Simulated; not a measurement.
Species: Ds I. Configuration: [Rn] 5f14 6d9 7s0.5 7p0.5 (fractional occupations, a model configuration). Method: scalar-relativistic Kohn-Sham, PBE, spin-unpolarised, spherical densities, finite nucleus; Fermi nuclear charge, rms radius 6.05 fm (estimated from 0.836 A^(1/3) + 0.57 fm); computed with a radial shooting solver on a logarithmic mesh with Libxc functionals.

Local quantities along the radius. ELF = 1/(1 + alpha^2) is the electron localisation function; alpha = (tau - tau_W)/tau_unif compares the Pauli kinetic energy density with that of the uniform gas. tau is taken from the large components.

```
   r/bohr * ELF (the largest magnitude, 1, reaches the edge; | marks zero)
0.0007585 |                                                      *
 0.001053 |                                                      *
 0.001473 |                                                      *
 0.002062 |                                                      *
 0.002885 |                                                      *
 0.004005 |                                                     *
 0.005604 |                                                   *
 0.007842 |                                           *
  0.01097 |                        *
  0.01523 |                  *
  0.02132 |                               *
  0.02983 |                                        *
  0.04174 |                                *
  0.05795 |                  *
  0.08109 |                                 *
   0.1135 |                                 *
   0.1588 |                  *
   0.2204 |                                    *
   0.3084 |                           *
   0.4316 |                     *
    0.604 |                                  *
   0.8384 |                        *
    1.173 |                            *
    1.642 |                          *
    2.297 |                  *
    3.189 |         *
    4.463 |  *
    6.245 |*
    8.739 |*
    12.13 *
    16.98 *
```

On this mesh the ELF has minima near r = 0.015, 0.058, 0.16, 0.36, 0.84 bohr, which separate the shells, and maxima near 0.030 (0.75), 0.096 (0.70), 0.26 (0.69), 0.60 (0.64), 1.4 (0.55).

Cost: the run behind this took 0.27 s of wall time on one thread of Arm Neoverse N1. The host was shared, so the time is rough.
